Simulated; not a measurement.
Reactions of C₄H₉Cl (`CCC(C)Cl`).

Program: an electronic-structure code. Geometries: PBE0-D4/def2-TZVP. ΔE: electronic, gas phase. CBS: MP2 limit from def2 TZ/QZ plus the TZ coupled-cluster correction, frozen cores. This one scheme is used for every species. DFT in def2-TZVPP. Elements past krypton have def2 core potentials. For Ge, In outer-core shells are correlated without core-valence functions, which leaves a few kJ/mol of doubt a bond. Scalar relativity is left out up to krypton. One conformer a species, not always the lowest.

```json
{"reaction": "`CCC(C)Cl` + `CC(C)(C)O` → `CCC(C)OC(C)(C)C` + HCl", "CCSD(T)/CBS(def2) (kJ/mol)": "24"}
{"reaction": "`CCC(C)Cl` + `[SiH3][GeH2][Cl]` → `C[CH2][GeH]([SiH3])[Cl]` + `CCCl`", "CCSD(T)/CBS(def2) (kJ/mol)": "-21"}
{"reaction": "`CCC(C)Cl` + `BN[SiH3]` → `BN(C)[SiH3]` + `CC(C)Cl`", "CCSD(T)/CBS(def2) (kJ/mol)": "?"}
{"reaction": "`CCC(C)Cl` + `CCCC` → `CC[C@@H](C)[C@H](C)CC` + HCl", "CCSD(T)/CBS(def2) (kJ/mol)": "-5"}
{"reaction": "`CCC(C)Cl` + `C[NH][In]([Cl])[Cl]` → `C[N](C)[In]([Cl])[Cl]` + `CCCCl`", "CCSD(T)/CBS(def2) (kJ/mol)": "38"}
{"reaction": "`CCC(C)Cl` + H–F → `CC(Cl)CF` + CH₄", "CCSD(T)/CBS(def2) (kJ/mol)": "42"}
{"reaction": "`CCC(C)Cl` + `CB(O)S` → `CSB(C)O` + `CC(C)Cl`", "CCSD(T)/CBS(def2) (kJ/mol)": "?"}
{"reaction": "`CCC(C)Cl` + `[F][GeH3]` → `C[CH](Cl)[GeH2][F]` + `CC`", "CCSD(T)/CBS(def2) (kJ/mol)": "-17"}
{"reaction": "`CCC(C)Cl` + CH₃NH₂ → `CCNC` + `CCCl`", "CCSD(T)/CBS(def2) (kJ/mol)": "34"}
{"reaction": "`CCC(C)Cl` + `N=C(F)Cl` → `C/N=C(/F)Cl` + `CCCCl`", "CCSD(T)/CBS(def2) (kJ/mol)": "?"}
```

**Question.** Fill in the missing values. (Best estimate.)

**Answer.** Computed: `CCC(C)Cl` + `BN[SiH3]` → `BN(C)[SiH3]` + `CC(C)Cl`: +34.4 kJ/mol; `CCC(C)Cl` + `CB(O)S` → `CSB(C)O` + `CC(C)Cl`: +11.8 kJ/mol; `CCC(C)Cl` + `N=C(F)Cl` → `C/N=C(/F)Cl` + `CCCCl`: +33.7 kJ/mol.

Largest T1 diagnostic: 0.014, for `C[N](C)[In]([Cl])[Cl]`.

Wall-clock times of runs on species here (2 to 27 atoms): PBE0-D4/def2-TZVPP single point (27 runs), 0.15 to 14 s each on 2 to 6 threads, plus one NVIDIA H100 GPU for 3 of the runs; PBE0-D4/def2-TZVP vibrational analysis (21 runs), 1.2 s to 3.9 min each on 2 to 4 threads, plus one NVIDIA H100 GPU for one of the runs. They ran on various AMD EPYC and Arm Neoverse processors (where recorded). Some hosts and some GPUs were shared, and the program was a development build.
